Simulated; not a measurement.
The numbers below are computed, except where a source is named.
All-electron atom: Gd+ in [Xe] 4f8 5d1 (not the ground configuration). Level of theory: Dirac Kohn-Sham, RPBE, spin-unpolarised, spherical densities, finite nucleus; open shells fill j = l - 1/2 first; Fermi nuclear charge, rms radius 5.1569 fm (a radial shooting solver on a logarithmic mesh with Libxc functionals).

Radial electron density D(r) = 4 pi r^2 rho(r):

r (bohr),D(r) (e/bohr)
0.0007823,2.783
0.0009108,3.583
0.00106,4.601
0.001234,5.889
0.001437,7.510
0.001673,9.534
0.001947,12.04
0.002267,15.13
0.002639,18.87
0.003073,23.36
0.003577,28.65
0.004164,34.77
0.004848,41.68
0.005644,49.27
0.00657,57.30
0.007649,65.39
0.008904,73.04
0.01037,79.64
0.01207,84.52
0.01405,87.15
0.01636,87.26
0.01904,85.11
0.02217,81.59
0.0258,78.28
0.03004,77.08
0.03497,79.68
0.04071,86.64
0.0474,96.72
0.05518,106.7
0.06423,112.6
0.07478,111.2
0.08705,102.9
0.1005,92.64
0.117,85.55
0.1363,86.68
0.1586,94.19
0.1847,99.89
0.215,95.03
0.2503,78.11
0.2914,57.23
0.3392,43.78
0.3949,42.49
0.4597,47.72
0.5351,49.77
0.623,43.93
0.7253,33.06
0.8443,22.77
0.9829,16.16
1.144,12.76
1.332,10.59
1.551,8.314
1.805,5.818
2.102,3.569
2.447,1.943
2.848,0.9783
3.316,0.4860
3.86,0.2519
4.494,0.1360
5.232,0.07215
6.091,0.03489
7.091,0.01417
8.255,0.004578
9.61,0.001133
11.19,0.0002067

D(r) has 4 maxima, at r = 0.0152, 0.0674, 0.188, 0.518 bohr, and minima at 0.0296, 0.124, 0.370 bohr, inside which lie 2.02, 11.18, 29.32 electrons.

Run time: the calculation behind this needed 0.24 s (wall time) on one thread (processor not recorded).
